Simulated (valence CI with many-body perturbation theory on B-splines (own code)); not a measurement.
Rg7+: calculated level list

Method: relativistic CI+MBPT: four valence electrons over a frozen Dirac-Fock core [Rn] 5f14, a basis of 9 s, 9 p, 10 d, 8 f, 5 g, 3 h, 1 i functions for each j, with the one-electron correlation potential Σ1 (screened to all orders), the two-electron term Σ2, the three-electron term Σ3, Breit, model QED; selected single and double excitations, second order for the rest, scaled by the run's own slope (own B-spline code, finite nucleus).

No measured spectrum was set against this ion. As an estimate, terms of the open shell hold to 2 to 4 % of their energy, and close levels can change places; different configurations can be misplaced against each other by 1,000 to 8,000 cm⁻¹. Core correlation moves these levels by up to 15000 cm⁻¹, and in measured spectra 5 to 20 % of such shifts remained as error; rates that hang on mixing are uncertain with them. The start configuration was taken from a lighter ion of the sequence.

Levels 46 to 63 of 63, with energies above the lowest level, (6d3/2^4) J=0. "Leading %" is the weight of the configuration and term that name the level; weights of strongly mixed levels are sums over their largest components and can fall short. In the jj column 3d3/2^4 stands for four electrons in 3d with j = 3/2.

| No. | Configuration | Term | J | E (eV) | Leading % | Leading jj | g | Second component |
| --- | --- | --- | --- | --- | --- | --- | --- | --- |
| 46 | 6d³7s | ⁵P | 3 | 18.292 | 67 | 6d3/2^2 6d5/2 7s (65 %) | 1.514 | 19 % 6d³7s ³D |
| 47 | 6d³7s | ⁵F | 4 | 19.612 | 36 | 6d3/2 6d5/2^2 7s (74 %) | 1.170 | 27 % 6d³7s ³G |
| 48 | 6d³7s | ⁵F | 5 | 19.682 | 49 | 6d3/2 6d5/2^2 7s (84 %) | 1.211 | 41 % 6d³7s ³H |
| 49 | 6d³7s | ³F | 2 | 19.849 | 36 | 6d3/2^2 6d5/2 7s (78 %) | 1.078 | 16 % 6d³7s ³D |
| 50 | 6d³7s | ³F | 3 | 20.407 | 47 | 6d3/2 6d5/2^2 7s (86 %) | 1.082 | 20 % 6d³7s ³G |
| 51 | 6d⁴ | ¹S | 0 | 20.483 | 52 | 6d5/2^4 (56 %) |  | 22 % 6d⁴ ³P |
| 52 | 6d³7s | ³P | 1 | 20.583 | 49 | 6d3/2 6d5/2^2 7s (89 %) | 1.662 | 29 % 6d³7s ⁵P |
| 53 | 6d³7s | ³D | 2 | 20.668 | 36 | 6d3/2 6d5/2^2 7s (87 %) | 1.254 | 25 % 6d³7s ⁵P |
| 54 | 6d³7s | ³H | 6 | 21.003 | 99 | 6d3/2 6d5/2^2 7s (99 %) | 1.166 |  |
| 55 | 6d³7s | ³F | 4 | 21.122 | 47 | 6d3/2 6d5/2^2 7s (97 %) | 1.061 | 33 % 6d³7s ³H |
| 56 | 6d³7s | ³F | 3 | 21.344 | 47 | 6d3/2 6d5/2^2 7s (77 %) | 1.209 | 26 % 6d³7s ³D |
| 57 | 6d³7s | ³P | 1 | 21.764 | 51 | 6d3/2 6d5/2^2 7s (84 %) | 1.012 | 37 % 6d³7s ³D |
| 58 | 6d³7s | ³D | 3 | 21.942 | 55 | 6d3/2 6d5/2^2 7s (92 %) | 1.241 | 37 % 6d³7s ³F |
| 59 | 6d³7s | ¹H | 5 | 21.986 | 61 | 6d3/2 6d5/2^2 7s (93 %) | 1.030 | 31 % 6d³7s ³H |
| 60 | 6d³7s | ³P | 2 | 22.266 | 32 | 6d3/2 6d5/2^2 7s (82 %) | 1.180 | 22 % 6d³7s ³D |
| 61 | 6d³7s | ³F | 4 | 22.270 | 75 | 6d3/2 6d5/2^2 7s (93 %) | 1.200 | 12 % 6d³7s ¹G |
| 62 | 6d³7s | ³P | 0 | 22.407 | 72 | 6d3/2 6d5/2^2 7s (67 %) |  | 16 % 6d⁴ ³P |
| 63 | 6d³7s | ¹D | 2 | 22.860 | 28 | 6d3/2 6d5/2^2 7s (79 %) | 1.058 | 23 % 6d³7s ³P |

The run behind this took 5.4 min on one thread of Intel Xeon at 2.3 GHz. The host was shared with other jobs.
